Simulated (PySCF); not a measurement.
Cartesian coordinates in Å; atom numbers follow the order of the lines, from 1:
```xyz
18

C     2.8507   -0.3896    0.5418
C     2.3110    0.0985   -0.5634
Si    0.4949   -0.0634   -1.0310
C    -0.6021    1.3762   -0.4403
C    -1.9955    0.8208   -0.1290
Si   -1.8175   -0.9131    0.6281
N    -0.3037   -1.3029   -0.1151
H     3.8982   -0.2786    0.7813
H     2.2566   -0.9280    1.2629
H     2.9482    0.6312   -1.2582
H     0.3810   -0.3205   -2.4784
H    -0.6659    2.1916   -1.1616
H    -0.1754    1.8012    0.4704
H    -2.5605    0.7408   -1.0593
H    -2.5496    1.5100    0.5092
H    -1.7030   -0.9022    2.0929
H    -2.8676   -1.8427    0.2003
H     0.0913   -2.2229   -0.0355
```

Geometry: GFN2-xTB; GIAO absolute shieldings from PySCF, gas phase, non-relativistic, averaged over equivalent atoms.

At PBE0/pcSseg-1 (188 basis functions, 30 s wall time on 1 thread of an Intel Xeon Platinum 8488C, shared host):
| atoms | σ (ppm) |
| --- | --- |
| C2 | 41.8 |
| C1 | 46.2 |
| C4 | 174.1 |
| C5 | 178.6 |
| Si3 | 359.3 |
| Si6 | 372.7 |
| N7 | 254.5 |
| H8 | 25.23 |
| H10 | 25.24 |
| H9 | 25.39 |
| H11 | 26.50 |
| H16 | 26.69 |
| H17 | 26.71 |
| H12 | 30.41 |
| H15 | 30.47 |
| H14 | 30.62 |
| H13 | 30.94 |
| H18 | 32.07 |

Q: Predict the values at PBE0/6-31++G** on the same geometry.

A: 
| atoms | σ at PBE0/6-31++G** | change |
| --- | --- | --- |
| C2 | 64.4 | +22.6 |
| C1 | 69.9 | +23.7 |
| C4 | 185.4 | +11.3 |
| C5 | 189.4 | +10.8 |
| Si3 | 409.3 | +50.0 |
| Si6 | 418.3 | +45.6 |
| N7 | 259.1 | +4.6 |
| H8 | 25.30 | +0.07 |
| H10 | 25.13 | -0.11 |
| H9 | 25.43 | +0.04 |
| H11 | 26.53 | +0.03 |
| H16 | 26.71 | +0.02 |
| H17 | 26.77 | +0.06 |
| H12 | 30.48 | +0.07 |
| H15 | 30.49 | +0.02 |
| H14 | 30.64 | +0.02 |
| H13 | 31.00 | +0.06 |
| H18 | 32.10 | +0.03 |

The largest change is at Si3 (silicon bonded to 2 C, N, H, in a 5-membered ring). Cost: 200 basis functions, 33 s wall time on 1 thread of an Intel Xeon Platinum 8488C, shared host. The order of the carbon signals is the same at both levels.
